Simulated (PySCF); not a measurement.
Simulated characterisation data

[PySCF 2.14.0 with density-fitted response routines: shieldings: GIAO PBE0/pcSseg-1; GFN2-xTB structure; averaged over atoms made equivalent by symmetry, fast rotation or ring inversion; single conformer; non-relativistic Hamiltonian; no solvent model]

References, each an isolated molecule treated in the same way: TMS for $^{1}$H (31.72 ppm) and $^{13}$C (186.93 ppm). Splittings of carbon signals by F and P are missing where no couplings were computed. Where no couplings were computed, multiplicities follow the n + 1 count of equivalent neighbours, and m marks all less simple cases (inequivalent or close neighbours, rings, F or P nearby). Shifts are as computed. Against solution values, carbons near 30 ppm lie about +3 ppm off and those near 130 ppm about +5 ppm. Of 1211 compounds with measured shifts, 218 miss one by over three times the rms of a fit or turn the order of signals round; such compounds aren't used in these exercises.

**1.** SMILES COc1c([SiH3])ccp1C, C₆H₁₁OPSi. $^{1}$H NMR (600 MHz, computed): δ 7.02 (m, 1H), 6.09 (m, 1H), 4.30 (s, 3H), 4.13 (s, 3H), 1.44 (m, 3H). $^{13}$C{$^{1}$H} NMR (computed): δ 200.5 (C), 148.8 (CH), 129.2 (CH), 117.2 (C), 61.3 (CH3), 12.7 (CH3).

**2.** `C=C(C)CC(=C)OC`, C₇H₁₂O. $^{1}$H NMR (600 MHz, computed): δ 5.02 (m, 1H), 4.98 (m, 1H), 4.17 (br s, 1H), 3.89 (br s, 1H), 3.68 (s, 3H), 2.75 (s, 2H), 1.92 (s, 3H). $^{13}$C{$^{1}$H} NMR (computed): δ 174.3 (C), 156.2 (C), 115.8 (CH2), 84.6 (CH2), 55.7 (CH3), 49.0 (CH2), 25.0 (CH3).

**3.** SMILES C=Cc1oc(N(C)C)cp1, C₇H₁₀NOP. $^{1}$H NMR (600 MHz, computed): δ 6.87 (m, 1H), 5.74 (m, 1H), 5.53 (m, 1H), 5.09 (m, 1H), 3.03 (s, 6H). $^{13}$C{$^{1}$H} NMR (computed): δ 192.7 (C), 168.5 (C), 137.0 (CH), 110.3 (CH2), 98.9 (CH), 39.8 (CH3).

Time and hardware: 3 timed runs behind this (PBE0/pcSseg-1 NMR shielding; inputs of 20 atoms) needed 52 to 67 s of wall time each, on one thread of Intel Xeon Platinum 8375C (where recorded). Some hosts were shared, so the times are rough.
